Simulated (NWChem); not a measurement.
System: CH₄BF₃O; SMILES of its parts OC.B(F)(F)F

Input file for NWChem:

```
start job
memory heap 200 mb stack 900 mb global 1100 mb
geometry units angstroms noautosym nocenter noautoz
  B     -0.091657     0.637512    -0.001035
  F      0.960311     1.460167     0.212968
  F     -1.103650     0.685845     0.886576
  F     -0.465391     0.500112    -1.298314
  C     -0.073360    -2.036269    -0.048786
  O      0.631820    -0.859472     0.345328
  H     -0.186258    -2.078824    -1.140984
  H     -1.061222    -1.967874     0.420763
  H      0.454680    -2.920787     0.331401
  H      1.532843    -0.839652    -0.005580
end
basis spherical
  B library def2-svp
  F library def2-svp
  C library def2-svp
  O library def2-svp
  H library def2-svp
end
dft
  xc pbe0
  iterations 150
end
property
  efieldgrad
end
task dft property
```

Parts of the log:

```
             Northwest Computational Chemistry Package (NWChem) 7.3.0
             --------------------------------------------------------

                             Geometry "geometry" -> ""
                             -------------------------

 Output coordinates in angstroms (scale by  1.889725989 to convert to a.u.)

  No.       Tag          Charge          X              Y              Z
 ---- ---------------- ---------- -------------- -------------- --------------
    1 B                    5.0000    -0.09165700     0.63751200    -0.00103500
    2 F                    9.0000     0.96031100     1.46016700     0.21296800
    3 F                    9.0000    -1.10365000     0.68584500     0.88657600
    4 F                    9.0000    -0.46539100     0.50011200    -1.29831400
    5 C                    6.0000    -0.07336000    -2.03626900    -0.04878600
    6 O                    8.0000     0.63182000    -0.85947200     0.34532800
    7 H                    1.0000    -0.18625800    -2.07882400    -1.14098400
    8 H                    1.0000    -1.06122200    -1.96787400     0.42076300
    9 H                    1.0000     0.45468000    -2.92078700     0.33140100
   10 H                    1.0000     1.53284300    -0.83965200    -0.00558000

 Effective nuclear repulsion energy (a.u.)     264.1148343451

                              NWChem Property Module
                              ----------------------

  itol2e modified to match energy
  convergence criterion.

                                 NWChem DFT Module
                                 -----------------

 Summary of "ao basis" -> "ao basis" (spherical)
 ------------------------------------------------------------------------------
       Tag                 Description            Shells   Functions and Types
 ---------------- ------------------------------  ------  ---------------------
 B                          def2-svp                 6       14   3s2p1d
 F                          def2-svp                 6       14   3s2p1d
 C                          def2-svp                 6       14   3s2p1d
 O                          def2-svp                 6       14   3s2p1d
 H                          def2-svp                 3        5   2s1p

  itol2e modified to match energy
  convergence criterion.

            General Information
            -------------------
          SCF calculation type: DFT
          Wavefunction type:  closed shell.
          No. of atoms     :    10
          No. of electrons :    50
           Alpha electrons :    25
            Beta electrons :    25
          Charge           :     0
          Spin multiplicity:     1
          Use of symmetry is: off; symmetry adaption is: off
          Maximum number of iterations: 150
          AO basis - number of functions:   104
                     number of shells:    48
          Convergence on energy requested:  1.00D-07
          Convergence on density requested:  1.00D-05
          Convergence on gradient requested:  5.00D-04

              XC Information
              --------------
                         PBE0 Method XC Functional
                     Hartree-Fock (Exact) Exchange  0.250
          PerdewBurkeErnzerhof Exchange Functional  0.750
            Perdew 1991 LDA Correlation Functional  1.000 local
           PerdewBurkeErnz. Correlation Functional  1.000 non-local

             Grid Information
             ----------------
          Grid used for XC integration:  fine
          Radial quadrature: Mura-Knowles
          Angular quadrature: Lebedev.
          Tag              B.-S. Rad. Rad. Pts. Rad. Cut. Ang. Pts.
          ---              ---------- --------- --------- ---------
          B                   0.85       70          11.0       590
          F                   0.50       70          11.0       590
          C                   0.70       70          10.0       590
          O                   0.60       70           7.0       590
          H                   0.35       60          11.0       590
          Grid pruning is: on
          Number of quadrature shells:   660
          Spatial weights used:  Erf1

      Superposition of Atomic Density Guess
      -------------------------------------

 Sum of atomic energies:        -436.69460920

      Non-variational initial energy
      ------------------------------

 Total energy =    -438.696345
 1-e energy   =   -1130.152501
 2-e energy   =     427.341322
 HOMO         =      -0.405004
 LUMO         =       0.084281

   convergence    iter        energy       DeltaE   RMS-Dens  Diis-err
 ---------------- ----- ----------------- --------- --------- ---------
 d= 0,ls=0.0,diis     1   -439.3989562717 -7.04D+02  1.23D-02  1.12D+00
 d= 0,ls=0.0,diis     2   -439.4062412842 -7.29D-03  5.66D-03  1.41D+00
 d= 0,ls=0.0,diis     3   -439.5203149451 -1.14D-01  6.96D-04  1.61D-02
 d= 0,ls=0.0,diis     4   -439.5213209731 -1.01D-03  2.82D-04  2.87D-03
 d= 0,ls=0.0,diis     5   -439.5215456582 -2.25D-04  8.79D-05  3.81D-04
  Resetting Diis
 d= 0,ls=0.0,diis     6   -439.5215795259 -3.39D-05  1.32D-05  3.09D-06
 d= 0,ls=0.0,diis     7   -439.5215798077 -2.82D-07  7.37D-06  4.64D-07
 d= 0,ls=0.0,diis     8   -439.5215798013  6.46D-09  3.81D-06  5.41D-07

         Total DFT energy =     -439.521579801278
      One electron energy =    -1134.337383761738
           Coulomb energy =      481.338992437480
    Exchange-Corr. energy =      -50.638022822134
 Nuclear repulsion energy =      264.114834345114

 Numeric. integr. density =       49.999999743244

                       DFT Final Molecular Orbital Analysis
                       ------------------------------------

 Vector   23  Occ=2.000000D+00  E=-3.993871D-01
              MO Center= -2.1D-01,  4.9D-01,  7.7D-02, r^2= 2.9D+00
   Bfn.  Coefficient  Atom+Function         Bfn.  Coefficient  Atom+Function
  ----- ------------  ---------------      ----- ------------  ---------------
    47      0.297327   4 F  py               33     -0.256564   3 F  py
    34      0.244195   3 F  pz               20      0.232522   2 F  pz
    50     -0.210245   4 F  py               19     -0.205530   2 F  py
    32      0.187135   3 F  px               36      0.176691   3 F  py
    48      0.165751   4 F  pz               75      0.165523   6 O  py

[...]

          -----------------------
          Electric field gradient
          -----------------------

 1 a.u. = 0.324123 10**(16) esu/cm**3  ( or statvolts/cm**2 ) = 0.97174 10**(22) v/m**2

 ------------------------------------------------------------
   Atom      X         Y         Z
 ------------------------------------------------------------
    1 B   -0.17321   1.20472  -0.00196
 ------------------------------------------------------------

 Electric field gradient in molecular frame (a.u.)
         XX             YY             ZZ             XY             XZ             YZ
 ------------------------------------------------------------------------------------------
        0.047637      -0.120818       0.073181       0.092281      -0.025289       0.044498

 Principal components (a.u.) and orientation
 of principal axis w.r.t. absolute frame                      Asymmetry parameter eta
 --------------------------------------------------------------------------------------
       -0.172105       0.091619       0.080487                       0.064681

       -0.398904       0.812240       0.425607
        0.894163       0.241619       0.376951
       -0.203340      -0.530929       0.822659

 ------------------------------------------------------------
   Atom      X         Y         Z
 ------------------------------------------------------------
    2 F    1.81472   2.75932   0.40245
 ------------------------------------------------------------

 Electric field gradient in molecular frame (a.u.)
         XX             YY             ZZ             XY             XZ             YZ
 ------------------------------------------------------------------------------------------
       -0.628886      -0.185314       0.814199      -0.945024      -0.289891      -0.192389

 Principal components (a.u.) and orientation
 of principal axis w.r.t. absolute frame                      Asymmetry parameter eta
 --------------------------------------------------------------------------------------
       -1.431336       0.870452       0.560884                       0.216279

        0.775943      -0.177208      -0.605401
        0.612064      -0.020683       0.790538
        0.152611       0.983956      -0.092413

 ------------------------------------------------------------
   Atom      X         Y         Z
 ------------------------------------------------------------
    3 F   -2.08560   1.29606   1.67539
 ------------------------------------------------------------

 Electric field gradient in molecular frame (a.u.)
         XX             YY             ZZ             XY             XZ             YZ
 ------------------------------------------------------------------------------------------
       -0.448092       0.582480      -0.134388       0.107032       1.131536      -0.005417

 Principal components (a.u.) and orientation
 of principal axis w.r.t. absolute frame                      Asymmetry parameter eta
 --------------------------------------------------------------------------------------
       -1.437115       0.866708       0.570407                       0.206178

        0.754226       0.645591      -0.119811
       -0.041729       0.229227       0.972478
       -0.655287       0.728469      -0.199829

 ------------------------------------------------------------
   Atom      X         Y         Z
 ------------------------------------------------------------
    4 F   -0.87946   0.94507  -2.45346
 ------------------------------------------------------------

 Electric field gradient in molecular frame (a.u.)
         XX             YY             ZZ             XY             XZ             YZ
 ------------------------------------------------------------------------------------------
        0.658522       0.575154      -1.233677       0.019820      -0.598059      -0.202711

 Principal components (a.u.) and orientation
 of principal axis w.r.t. absolute frame                      Asymmetry parameter eta
 --------------------------------------------------------------------------------------
       -1.424775       0.853378       0.571397                       0.197912

        0.273870       0.916485      -0.291635
        0.094300       0.276179       0.956469
        0.957133      -0.289449      -0.010787

 ------------------------------------------------------------
   Atom      X         Y         Z
 ------------------------------------------------------------
    5 C   -0.13863  -3.84799  -0.09219
 ------------------------------------------------------------

 Electric field gradient in molecular frame (a.u.)
         XX             YY             ZZ             XY             XZ             YZ
 ------------------------------------------------------------------------------------------
        0.062473      -0.258155       0.195682      -0.291509      -0.103591      -0.138921

 Principal components (a.u.) and orientation
 of principal axis w.r.t. absolute frame                      Asymmetry parameter eta
 --------------------------------------------------------------------------------------
       -0.474834       0.255477       0.219357                       0.076068

        0.498507      -0.657794       0.564623
        0.830340       0.175200      -0.528999
        0.249050       0.732538       0.633531

 ------------------------------------------------------------
   Atom      X         Y         Z
 ------------------------------------------------------------
    6 O    1.19397  -1.62417   0.65258
 ------------------------------------------------------------

 Electric field gradient in molecular frame (a.u.)
         XX             YY             ZZ             XY             XZ             YZ
 ------------------------------------------------------------------------------------------
       -1.044778      -0.480856       1.525634      -0.625515       0.418480      -0.465430

 Principal components (a.u.) and orientation
 of principal axis w.r.t. absolute frame                      Asymmetry parameter eta
 --------------------------------------------------------------------------------------
        1.739066      -1.452567      -0.286499                       0.670514

        0.199451       0.848168      -0.490744
       -0.254593       0.528461       0.809884
        0.946257      -0.036593       0.321340

 ------------------------------------------------------------
   Atom      X         Y         Z
 ------------------------------------------------------------
    7 H   -0.35198  -3.92841  -2.15615
 ------------------------------------------------------------

 Electric field gradient in molecular frame (a.u.)
         XX             YY             ZZ             XY             XZ             YZ
 ------------------------------------------------------------------------------------------
        0.144142       0.139661      -0.283803      -0.014721      -0.041797      -0.020441

 Principal components (a.u.) and orientation
 of principal axis w.r.t. absolute frame                      Asymmetry parameter eta
 --------------------------------------------------------------------------------------
       -0.288953       0.157676       0.131277                       0.091362

        0.097647       0.799436       0.592763
        0.050754      -0.598834       0.799263
        0.993926      -0.047961      -0.099049

 ------------------------------------------------------------
   Atom      X         Y         Z
 ------------------------------------------------------------
    8 H   -2.00542  -3.71874   0.79513
 ------------------------------------------------------------

 Electric field gradient in molecular frame (a.u.)
         XX             YY             ZZ             XY             XZ             YZ
 ------------------------------------------------------------------------------------------
       -0.211844       0.137457       0.074387       0.013523       0.171244      -0.017372

 Principal components (a.u.) and orientation
 of principal axis w.r.t. absolute frame                      Asymmetry parameter eta
 --------------------------------------------------------------------------------------
       -0.292797       0.159234       0.133563                       0.087675

        0.904518       0.364991       0.220520
       -0.045548      -0.431475       0.900974
       -0.423996       0.824992       0.373652

 ------------------------------------------------------------
   Atom      X         Y         Z
 ------------------------------------------------------------
    9 H    0.85922  -5.51949   0.62626
 ------------------------------------------------------------

 Electric field gradient in molecular frame (a.u.)
         XX             YY             ZZ             XY             XZ             YZ
 ------------------------------------------------------------------------------------------
        0.039481      -0.143865       0.104384       0.164385      -0.081237       0.119958

 Principal components (a.u.) and orientation
 of principal axis w.r.t. absolute frame                      Asymmetry parameter eta
 --------------------------------------------------------------------------------------
       -0.293034       0.160152       0.132882                       0.093060

       -0.482266      -0.455544       0.748264
        0.806500       0.102599       0.582263
       -0.342018       0.884281       0.317916

[...]
```

Level: PBE0/def2-SVP. Geometry: optimised at PBE0/def2-SVP. NWChem prints the field gradient with the sign opposite to the second derivative of the potential.
